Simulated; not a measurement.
Ni II, configuration [Ar] 3d9. Method: scalar-relativistic Kohn-Sham, PBEsol, spin-polarised, spherical densities, finite nucleus; open shells are filled with parallel spins first; Fermi nuclear charge, rms radius 3.7757 fm; computed with a radial shooting solver on a logarithmic mesh with Libxc functionals.

Normalised radial functions P(r) = r R(r), r in bohr:

```
   r/bohr * 3s up, o 3d up, + 3d down (the largest magnitude, 1.29, reaches the edge; | marks zero, & curves that meet)
 0.006176                             &   *
 0.007914                             &    *
  0.01006                             &     *
  0.01289                             &     *
  0.01652                             &      *
  0.02117                             &       *
  0.02713                             &       *
  0.03477                             &       *
  0.04455                             &     *
  0.05709                             +o *
  0.07316                            *|&
  0.09375                       *     | &
   0.1201                  *          |  &
    0.154               *             |    &
   0.1957               *             |      &
   0.2508                     *       |         &
   0.3214                             |  *          &
   0.4118                             |               *&
   0.5278                             |                  &     *
   0.6763                             |                   &      *
   0.8667                             |                 +o  *
    1.111                             |             * &
    1.423                             |      *    o+
    1.824                             |  *     &
    2.337                             |*    &
    2.995                             *  o+
    3.838                             * &
```

3s up: eigenvalue -114.50 eV, 2 radial nodes at r = 0.0703, 0.300 bohr, <r> = 0.744 bohr, 90 % of the charge inside 1.12 bohr. 3d up: eigenvalue -13.380 eV, 0 radial nodes, <r> = 1.06 bohr, 90 % of the charge inside 1.90 bohr. 3d down: eigenvalue -12.462 eV, 0 radial nodes, <r> = 1.08 bohr, 90 % of the charge inside 1.95 bohr.

Cost: the calculation behind this needed 0.21 s of wall time on one thread (processor not recorded).
